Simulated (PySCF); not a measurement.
H5AlFN, singlet, geometry from GFN2-xTB (such geometries of metal compounds can be far from the true shape). Base run: PBE0/6-31+G*, polarisability (PySCF).

PySCF was given this input:
```python
from pyscf import gto, scf, dft
from pyscf.prop import polarizability

mol = gto.Mole()
mol.atom = '''
    Al   -0.41299820   -0.16821948    0.55813365
    H     0.30196733   -0.97220540    1.66609564
    H    -1.87920956   -0.49200531    0.19683620
    F     0.07964053    1.40255948    0.34017077
    N     0.56884933   -0.87064551   -1.12903482
    H     0.21589509   -0.35850343   -1.93553841
    H     0.47240659   -1.86470720   -1.31075211
    H     1.55920714   -0.65424220   -1.03067190
'''
mol.basis = '6-31+g*'
mol.verbose = 4
mol.build()

mf = dft.RKS(mol)
mf.xc = 'pbe0'
mf.kernel()
alpha = mf.Polarizability().polarizability()[2, 2]
print('alpha_zz =', alpha)
```

The base run was repeated with changes; each row names its change, and settings that it needs were set with it.

```csv
change,alpha_zz (bohr³),basis functions,core-seconds (rough)
base,34.99,68,10
finite field (a.u.) = 0.001; conv_tol = 1e-6,34.82,68,8
basis = def2-SVPD,40.96,107,20
basis = 6-31G,26.83,41,7
finite field (a.u.) = 0.05; conv_tol = 1e-11,39.40,68,20
finite field (a.u.) = 0.02; conv_tol = 1e-11,35.39,68,10
finite field (a.u.) = 0.001; conv_tol = 1e-11,34.99,68,10
"functional = lda,vwn",38.53,68,8
finite field (a.u.) = 0.005; conv_tol = 1e-11,35.02,68,10
finite field (a.u.) = 2e-4; conv_tol = 1e-11,34.99,68,10
functional = pbe,___,68,10
functional = hf,30.26,68,1
```

Task: Complete the blanks.

Result: 
- functional = pbe, alpha_zz (bohr³): 37.82

Finite-field rows take the second difference of the energy in a field along z; a small field with loose convergence shows SCF noise divided by the square of the field, and a large one adds hyperpolarisability.
